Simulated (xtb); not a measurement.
xtb input (GFN2-xTB):

```bash
xtb mol.xyz --gfn 2 --sp --chrg 1 --uhf 2
```
mol.xyz:
```
3

Ge    -0.10821585     0.27256027    -0.13785400
O     -1.22851902    -0.99397578    -0.04157921
F      1.47678438    -0.08556918     0.52710684
```

End of the output:

```
         :::::::::::::::::::::::::::::::::::::::::::::::::::::
         ::                     SUMMARY                     ::
         :::::::::::::::::::::::::::::::::::::::::::::::::::::
         :: total energy             -10.085730645399 Eh    ::
         :: gradient norm              0.033889508837 Eh/a0 ::
         :: HOMO-LUMO gap              5.515212341641 eV    ::
         ::.................................................::
         :: SCC energy               -10.095294631785 Eh    ::
         :: -> isotropic ES            0.116064482100 Eh    ::
         :: -> anisotropic ES         -0.000932466490 Eh    ::
         :: -> anisotropic XC         -0.001761854964 Eh    ::
         :: -> dispersion             -0.000816502130 Eh    ::
         :: repulsion energy           0.009563986386 Eh    ::
         :: add. restraining           0.000000000000 Eh    ::
         :: total charge               1.000000000000 e     ::
         :::::::::::::::::::::::::::::::::::::::::::::::::::::

           -------------------------------------------------
          |                Property Printout                |
           -------------------------------------------------

    * Orbital Energies and Occupations

         #    Occupation            Energy/Eh            Energy/eV
Note: The following floating-point exceptions are signalling: IEEE_UNDERFLOW_FLAG IEEE_DENORMAL
normal termination of xtb
      -------------------------------------------------------------
         1        2.0000           -1.1692456             -31.8168
         2        2.0000           -1.0629998             -28.9257
         3        2.0000           -0.9715944             -26.4384
         4        2.0000           -0.8722180             -23.7343
         5        2.0000           -0.8679260             -23.6175
         6        2.0000           -0.8655143             -23.5518
         7        1.9983           -0.8523178             -23.1927
         8        1.0017           -0.8402446             -22.8642
         9        1.0000           -0.7879544             -21.4413 (HOMO)
        10                         -0.5852741             -15.9261 (LUMO)
        11                         -0.4852610             -13.2046
        12                         -0.4350354             -11.8379
        13                         -0.3817329             -10.3875
        14                         -0.3188473              -8.6763
        15                         -0.3135651              -8.5325
        16                         -0.0388064              -1.0560
        17                          0.3194956               8.6939
      -------------------------------------------------------------
                  HL-Gap            0.2026803 Eh            5.5152 eV
             Fermi-level           -0.7664477 Eh          -20.8561 eV

     #   Z          covCN         q      C6AA      α(0)
     1  32 Ge       1.498     0.706   241.910    32.663
     2   8 O        0.783     0.159    13.169     4.864
     3   9 F        0.715     0.136     8.296     3.401

 Mol. C6AA /au·bohr⁶  :        465.214242
 Mol. C8AA /au·bohr⁸  :      30613.908435
 Mol. α(0) /au        :         40.928191

Wiberg/Mayer (AO) data.
largest (>0.10) Wiberg bond orders for each atom

 ---------------------------------------------------------------------------
     #   Z sym  total        # sym  WBO       # sym  WBO       # sym  WBO
 ---------------------------------------------------------------------------
     1  32 Ge   2.807 --     2 O    1.572     3 F    1.236
     2   8 O    2.026 --     1 Ge   1.572     3 F    0.454
     3   9 F    1.689 --     1 Ge   1.236     2 O    0.454
 ---------------------------------------------------------------------------

Topologies differ in total number of bonds
Writing topology from bond orders to xtbtopo.mol

molecular dipole:
                 x           y           z       tot (Debye)
 q only:       -0.134       0.044      -0.061
   full:       -0.072       0.637      -0.261       1.759
molecular quadrupole (traceless):
                xx          xy          yy          xz          yz          zz
 q only:        1.473       0.834      -0.311       0.665      -0.140      -1.162
  q+dip:        1.002       0.595       0.064       0.579      -0.341      -1.066
   full:       -0.649      -0.897      -0.020      -0.117      -0.034       0.669

           -------------------------------------------------
          | TOTAL ENERGY              -10.085730645399 Eh   |
          | GRADIENT NORM               0.033889508837 Eh/α |
          | HOMO-LUMO GAP               5.515212341641 eV   |
           -------------------------------------------------

------------------------------------------------------------------------
------------------------------------------------------------------------
 total:
 SCF:
```
